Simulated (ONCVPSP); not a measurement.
## Plane-wave convergence, ONCV potential for samarium

samarium, optimised norm-conserving Vanderbilt (ONCV), made with ONCVPSP 4.0.1 (PBE, scalar-relativistic). Core [Kr], reference 4d10 4f6 5s2 5p6 6s2. Waves: 5s+6s: rc 2.65 bohr, ncon 4, nbas 9, qcut 3.4 1/bohr, 3 projectors, debl 3.4 Ha; 5p: rc 2.25 bohr, ncon 3, nbas 6, qcut 7.2 1/bohr, 2 projectors, debl 1.1 Ha; 4d: rc 1.00 bohr, ncon 3, nbas 8, qcut 12.2 1/bohr, 1 projector; 4f: rc 1.45 bohr, ncon 5, nbas 9, qcut 12.3 1/bohr, 2 projectors, debl 1.4 Ha. Local part: polynomial inside 0.80 bohr (lpopt 1, dvloc0 0 Ha). Core correction: none.

**Question.** For each optimised wave give the share of its norm inside rc, the residual kinetic energy above qcut (Ha) and the cutoffs (Ha) for errors of 10, 1, 0.1 and 0.01 mHa per electron.

**Answer.**

| wave | norm inside rc | residual KE | 10 mHa | 1 mHa | 0.1 mHa | 0.01 mHa |
| --- | --- | --- | --- | --- | --- | --- |
| 5s | 0.985 | 1.5e-05 | 2.6 | 3.5 | 4.4 | 12.8 |
| 6s | 0.108 | 1.3e-04 | 2.0 | 3.0 | 6.4 | 36.9 |
| s projector 3 | 0.117 | 3.2e-02 | 7.3 | 24.8 | 52.4 | 58.5 |
| 5p | 0.854 | 4.5e-08 | 5.5 | 13.0 | 16.5 | 19.1 |
| p projector 2 | 0.114 | 1.2e-08 | 4.4 | 12.6 | 16.6 | 19.7 |
| 4d | 0.897 | 4.1e-04 | 60.8 | 70.2 | 184.4 | 414.1 |
| 4f | 0.822 | 8.8e-05 | 58.8 | 66.7 | 76.4 | not reached |
| f projector 2 | 0.123 | 6.7e-05 | 57.5 | 66.8 | 75.0 | 129.8 |

The occupied waves need 70 Ha and 184 Ha for 1 and 0.1 mHa. Note: ghosts flagged at negative energy: s at -103.2 eV, p at -19.8 eV; no localised positive-energy state flagged. A true bound ghost makes a file unfit for plane-wave use. Tests left out (the all-electron energies of this program are off by 10 to 40 meV for near-neutral 4f atoms).

Cost: the ONCVPSP run behind this took 4.6 s on one thread (processor not recorded).
